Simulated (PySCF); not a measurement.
Computed data (PySCF 2.14.0 with density-fitted response routines): GIAO PBE0/pcSseg-1 shieldings, GFN2-xTB structure. One computed conformer, relativity neglected, equivalent nuclei averaged, no solvent model.

δ = σ(ref) − σ, references computed at the same level: ¹H (σref 31.72), ¹³C (σref 186.93) against TMS. Shifts are as computed. Against solution values, carbons near 30 ppm lie about +3 ppm off and those near 130 ppm about +5 ppm (rms about the fit 2.1 ppm; single classes can miss by 10 ppm). Of 1328 compounds with measured shifts, 309 miss one by over three times the rms of a fit or turn the order of signals round; such compounds aren't used in these exercises. Signals without a measured value on file couldn't be tested in this way; 1H shifts scatter by 0.2 ppm about their fit, and single ones miss by 0.5 ppm.

Problem. How many ¹³C and ¹H signals does each give (equivalence by symmetry and fast rotation, but not about amide C–N or C=N bonds)? `CC1=CC=CC1(C)C`, `CCC#C/C=C/CC`, `CCC1=CC=CCC1`, `CC1=C[C@@H]2CC[C@H]1C2`, `C=CN([SiH3])[SiH3]`, `C=C/C=C\[C@H](C)C=C`

Solution. CC1=CC=CC1(C)C: 7 C, 5 H; CCC#C/C=C/CC: 8 C, 6 H; CCC1=CC=CCC1: 8 C, 7 H; CC1=C[C@@H]2CC[C@H]1C2: 8 C, 10 H; C=CN([SiH3])[SiH3]: 2 C, 4 H; C=C/C=C\[C@H](C)C=C: 8 C, 10 H.

Run times: 6 timed runs behind this (PBE0/pcSseg-1 NMR shielding; inputs of 14 to 20 atoms) took 16 to 48 s of wall time each (median 30 s), on one thread of various Arm Neoverse and Intel Xeon processors (where recorded). Some hosts were shared with other jobs, which can slow a run.
